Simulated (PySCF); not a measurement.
Highest occupied level (eV) of eight compounds of closed-shell metals: PBE beside PBE0, computed with PySCF for isolated molecules in the bases named; differences from unrounded values. The eight are the first of their class met in an unordered collection, after screening for sound electronic states; none was chosen by its value. Each molecule has one DFT geometry for both levels.

```csv
molecule,basis,PBE0,PBE,difference
"CH9AlSi2, SMILES [CH3][Al]([SiH3])[SiH3]",def2-TZVP,-7.06,-6.05,1.01
"Al(H)(OMe)(OSiH3) (CH7AlO2Si), SMILES C[O][AlH][O][SiH3]",def2-TZVP,-8.20,-6.70,1.49
"Al(H)2(OH)(MeCN) (C2H6AlNO), SMILES C(#N)C.[OH][AlH2] (of its parts, which are bonded in the computed structure), neutral, multiplicity 1",def2-TZVP,-7.01,-5.74,1.27
"GaF₂Br, SMILES [F][Ga]([F])[Br]",def2-TZVPD,-9.45,-8.10,1.34
"Ga(NH2)3 (GaH6N3), SMILES [NH2][Ga]([NH2])[NH2]",def2-TZVP,-6.84,-5.40,1.43
"Al(F)(OMe)2 (C2H6AlFO2), SMILES [O]([Al]([F])[O]C)C",def2-TZVP,-8.16,-6.62,1.55
"Al(Me)2(NH2) (C₂H₈AlN), SMILES [CH3][Al]([CH3])[NH2]",def2-TZVP,-7.17,-5.80,1.37
"Ga(Cl)2(OH)(NH3) (Cl2GaH4NO), SMILES N.[Ga]([Cl])([OH])[Cl] (of its parts, which are bonded in the computed structure), neutral, multiplicity 1",def2-TZVP,-8.30,-6.69,1.62
```

PBE lies below PBE0 in 0 and above it in 8 of the eight; the mean signed difference is 1.39 and the largest 1.62 eV.
